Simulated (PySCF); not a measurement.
# Broadened absorption spectrum of SiHMe2(SiMe3)

Compound: SiHMe2(SiMe3), C5H16Si2.
SMILES: `[H][Si](C)(C)[Si](C)(C)C`

Computed with TDDFT B3LYP/def2-SVPD, vertical, gas phase, core orbitals frozen in the response in PySCF. Geometry: PBE0-D3(BJ)/def2-SVP; no solvent, vibrations or thermal averaging.

Each state is given a Gaussian of 0.3 eV full width at half maximum, with ε(max) = 2.175×10⁸ f / Δν̃ (Δν̃ the width in cm⁻¹). The width is an assumption, not a result. The curve ends short of the highest state used, and states not computed would add to its high-energy end.

```csv
E (eV),ε (L mol⁻¹ cm⁻¹)
5.77,3
5.80,7
5.83,15
5.86,31
5.90,72
5.93,126
5.96,211
5.99,334
6.02,503
6.05,721
6.09,1084
6.12,1404
6.15,1754
6.18,2128
6.21,2526
6.24,2952
6.28,3570
6.31,4070
6.34,4583
6.37,5080
6.40,5519
6.44,5944
6.47,6104
6.50,6108
6.53,5960
6.56,5669
6.59,5253
6.63,4543
6.66,3930
6.69,3283
6.72,2640
6.75,2036
6.78,1503
6.82,935
6.85,624
6.88,405
6.91,266
6.94,193
6.97,173
7.01,217
7.04,301
7.07,437
7.10,645
7.13,950
```

(1) Locate the maxima and give the states behind the curve.

(2) Coming from long wavelengths, where does ε first pass 100 L mol⁻¹ cm⁻¹?

(3) On this curve, what absorbance would a 10⁻³ mol/L sample give at 193 nm over a 1 cm path?

## Answers

(1) 191 nm (6.49 eV), ε about 6100, made up of S2 (67%) and S3 (30%) (ε in L mol⁻¹ cm⁻¹; maxima over ε = 5, shares over 10%). At its high-energy end, 7.13 eV, the curve is still rising (ε about 950, from S4 and S5). The states used: S1 6.22 eV (f 0.018); S2 6.44 eV (f 0.049); S3 6.62 eV (f 0.035); S4 7.18 eV (f 0.0039); S5 7.41 eV (f 0.075); S6 7.50 eV (f 0.0073); S7 7.53 eV (f 0.060); S8 7.68 eV (f 0.0019); S9 7.71 eV (f 0.097); S10 7.73 eV (f 0.080).

(2) At about 210 nm (5.92 eV), 0.30 eV below S1.

(3) 193 nm is 6.424 eV, where ε is about 5800 L mol⁻¹ cm⁻¹, so A = ε c l ≈ 5.8 (Beer–Lambert, with the gas-phase spectrum and the assumed width).

Hardware: Intel Xeon Platinum 8259CL at 2.50 GHz, 2 threads, shared host with 96 logical CPUs at a one-minute load of 46. Cost: 63 s wall, 2.4 min CPU (with the writing of density and orbital grids), 1.7 GiB resident at most.

Without π bonds the low states are Rydberg-like; a valence basis with one diffuse set may place them up to an eV too high.
